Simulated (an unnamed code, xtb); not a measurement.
## Isomers of C5H4ClN in order of energy

13 gas-phase structures of C5H4ClN, from a drawn sample of its isomers (lower ones may exist). Each was relaxed with GFN2-xTB; where two conformers were screened, the lower at r2SCAN-D4/def2-SVP//GFN2-xTB is listed:

A. `N#CC#CCCCl`, a singlet
B. `[H]/N=C1/C=C(Cl)C1=C`, a singlet
C. `N#C[C@@H]1C=C[C@@H]1Cl`, a singlet
D. `C=C/C=C(/Cl)C#N`, a singlet
E. `[H]/N=C\C#CC(=C)Cl`, a singlet
F. `C[C@]1(C#N)C=C1Cl`, a singlet
G. `C=C(Cl)C(=C)C#N`, a singlet
H. `C[C@H](Cl)C#CC#N`, a singlet
I. `C#C/C=C(/Cl)N=C`, a singlet
J. `N#CC1=CC[C@@H]1Cl`, a singlet
K. `C#C[C@H](C#N)CCl`, a singlet
L. `C#C/C(=C\Cl)N=C`, a singlet
M. `N#CCC#CCCl`, a singlet

Estimate their order in r2SCAN-D4/def2-SVP//GFN2-xTB energy at these geometries, lowest first.

Calculated order at r2SCAN-D4/def2-SVP//GFN2-xTB: G (0.000), D (0.006), J (0.273), C (0.544), A (0.588), H (0.650), B (0.708), M (1.010), K (1.198), F (1.329), E (1.385), I (1.400), L (1.604) eV. Less than 1 kcal/mol parts G and D; E and I, so the order within those pairs means little.

Energies above the lowest of each column, in eV; the last columns are at r2SCAN-D4/def2-SVP geometries and were run for some of them only (a dash: not run or not comparable):

| structure | GFN2-xTB | HF/STO-3G | r2SCAN-D4/def2-SVP//GFN2-xTB | r2SCAN-D4/def2-SVP | CCSD(T)/def2-SVP + ΔMP2/def2-TZVPP |
| --- | --- | --- | --- | --- | --- |
| G | 0.048 | 0.722 | 0.000 | 0.000 | 0.000 |
| D | 0.005 | 0.739 | 0.006 | 0.008 | 0.095 |
| J | 0.000 | 0.000 | 0.273 | 0.281 | 0.398 |
| C | 0.200 | 0.301 | 0.544 | 0.533 | – |
| A | 0.374 | 0.467 | 0.588 | 0.602 | – |
| H | 0.325 | 0.545 | 0.650 | 0.660 | – |
| B | 0.345 | 2.067 | 0.708 | – | – |
| M | 0.402 | 0.711 | 1.010 | – | – |
| K | 0.719 | 0.991 | 1.198 | – | – |
| F | 0.956 | 1.776 | 1.329 | – | – |
| E | 0.873 | 2.618 | 1.385 | – | – |
| I | 0.654 | 2.805 | 1.400 | – | – |
| L | 0.930 | 2.893 | 1.604 | – | – |

CCSD(T)/def2-SVP + ΔMP2/def2-TZVPP puts G lowest of those it was run on; GFN2-xTB picks J, HF/STO-3G picks J. Flexible structures stand in one conformer each, not always the lowest. Frequencies (GFN2-xTB) were run for D, G, J alone. ΔMP2 is the change of the MP2 energy from the smaller to the larger basis.

Over these structures GFN2-xTB departs from r2SCAN-D4/def2-SVP//GFN2-xTB by 0.177 eV on average once a common shift is removed. The r2SCAN-D4/def2-SVP//GFN2-xTB energy: about 2.4 s on a shared host (unnamed code, xtb 6.7.1).

Hardware for the timed runs behind this: 2 threads of Intel Xeon at 2.7 GHz. The machines were shared with other jobs. The unnamed code was a development build.
